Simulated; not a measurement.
Task: Coherent X-ray form factor from a spherical all-electron density. All-electron calculation, scalar-relativistic Kohn-Sham, LDA (Slater exchange, Perdew-Wang correlation), spin-polarised, spherical densities, point nucleus. Program: a radial shooting solver on a logarithmic mesh with Libxc functionals.

sin(theta)/lambda (1/angstrom),f0 (electrons)
0.05,91.162
0.1,88.786
0.15,85.238
0.2,80.989
0.25,76.492
0.3,72.084
0.4,64.212
0.5,57.765
0.6,52.418
0.8,43.869
1,37.342
1.25,31.076
1.5,26.077
2,18.860

The species is in the configuration that NIST lists as its ground one. Which atom or ion scatters so?

Result: The curium ion Cm4+, [Rn] 5f6. Extrapolating in s^2 from the first two rows gives f0(0) = 92.0, near the electron count 92; among species with that count, the fall with angle is slower the higher Z, and the table is that of Z = 96; from so few rows the species is fixed only to a neighbour or two.

Run time: the run behind this needed 0.43 s (wall time) on one thread (processor not recorded).
